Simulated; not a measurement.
Reaction (substitution at a C–Ga bond): `C#[C][Ga]([NH2])[SiH3]` + `N[SiH3]` → `C#CN[SiH3]` + `[NH2][GaH][SiH3]`

Computed with an electronic-structure code on PBE0-D4/def2-TZVP structures; ΔE is electronic, products minus reactants. CCSD(T)/CBS adds triple-zeta CCSD(T) − MP2 to the extrapolated MP2 energy (def2 sets, frozen cores). This one scheme is used for every species. DFT in def2-TZVPP. HSE06 is defined as in plane-wave codes. For Ga outer-core shells are correlated without core-valence functions, which leaves a few kJ/mol of doubt a bond. Scalar relativity is left out up to krypton. One conformer a species, not always the lowest.

Task: Is it downhill or uphill in electronic energy at CCSD(T)/CBS, and by how much? (Best estimate.)

Result: Computed: Uphill: ΔE = +1.04 eV.

Task: What do these levels give: B97M-V, BHLYP-D4, ωB97M-V, revPBE, HSE06, HF/def2-QZVPP? (An estimate is asked.)

Result: The calculation gave: B97M-V 0.82, BHLYP-D4 0.89, ωB97M-V 0.91, revPBE 0.80, HSE06 0.80, HF/def2-QZVPP 0.95 eV.

Task: What do rigid-rotor, harmonic-oscillator terms from PBE0-D4/def2-TZVP frequencies (298.15 K, 1 bar) make of the CCSD(T)/CBS value? (An estimate is asked.)

Result: Computed: ΔZPE = -0.07 eV, ΔH = +0.95 eV, ΔS = -4 J/(mol·K), ΔG = +0.97 eV.

Largest T1 diagnostic among the species: 0.015.

Leaving LDA and LC-ωPBE aside and taking each functional with its dispersion term where it has one, the values, not all of them listed here, spread over 0.18 eV, from PBE-D4 to B2PLYP. LDA lies −0.16 eV from PBE without D4. From PBE to PBE0 (25 % exact exchange), in def2-TZVPP and without D4, ΔE moves by +0.04 eV.

Wall-clock times of runs on species here (7 to 11 atoms): PBE-D4/def2-TZVPP single point (4 runs), 0.65 to 4.2 s each on 2 to 4 threads; PBE0-D4/def2-TZVP vibrational analysis (4 runs), 15 s to 1.8 min each on 2 to 4 threads, plus one NVIDIA H100 GPU for one of the runs. They ran on various AMD EPYC and Arm Neoverse processors. The hosts and some GPUs were shared, and the program was a development build.
